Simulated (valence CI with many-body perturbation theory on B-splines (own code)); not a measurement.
The numbers below are computed, except where a source is named.
**Level structure of Fl73+**

Level of theory: valence CI with perturbative core correlation (CI+MBPT): five valence electrons over a frozen Dirac-Fock core [Kr], radial functions for each j: 7 s, 7 p, 8 d, 6 f, 4 g, 1 h, with the one-electron correlation potential Σ1, the two-electron term Σ2, the three-electron term Σ3, Breit, model QED; selected CI, second order for the rest (own B-spline code, finite nucleus).

The last digits are not significant, and no measured levels were compared; by estimate large intervals hold to a few tenths of a per cent, small ones and those within an open d or f shell to about a per cent. The list stops below the first excitations out of the core. Only levels of the ground parity were solved; by the run's estimate the other parity begins above the list, which can be wrong where configurations are misplaced. The start configuration was taken from a lighter ion of the sequence.

Levels 1 to 10 of 10, with energies above the lowest level, (4d3/2^4 4d5/2) J=5/2. "Leading %" is the weight of the configuration and term that name the level; weights of strongly mixed levels are sums over their largest components and can fall short. In the jj column 3d3/2^4 stands for four electrons in 3d with j = 3/2.

```tsv
No.	Configuration	Term	J	E (eV)	Leading %	Leading jj	g
1	4d⁵	²D	5/2	0.00	29	4d3/2^4 4d5/2 (100 %)	1.207
2	4d⁵	⁶S	5/2	161.65	27	4d3/2^3 4d5/2^2 (99 %)	1.304
3	4d⁵	⁴G	7/2	169.44	28	4d3/2^3 4d5/2^2 (100 %)	1.167
4	4d⁵	²H	11/2	170.82	48	4d3/2^3 4d5/2^2 (100 %)	1.082
5	4d⁵	⁴D	3/2	170.95	36	4d3/2^3 4d5/2^2 (100 %)	1.092
6	4d⁵	²G	9/2	174.82	39	4d3/2^3 4d5/2^2 (100 %)	1.121
7	4d⁵	²D	5/2	177.83	44	4d3/2^3 4d5/2^2 (99 %)	1.113
8	4d⁵	²F	7/2	180.50	39	4d3/2^3 4d5/2^2 (100 %)	1.047
9	4d⁵	²S	1/2	181.84	38	4d3/2^3 4d5/2^2 (99 %)	1.660
10	4d⁵	²D	3/2	194.76	68	4d3/2^3 4d5/2^2 (99 %)	0.813
```

The ionisation energy to 4d⁴ ³P0 of the next ion comes out as 5606 eV. All 10 levels together are meant to be complete up to 261.85 eV.

Cost: the calculation behind this took 2.4 min (wall time) on one thread of Arm Neoverse V1. The host was shared, so the time is rough.
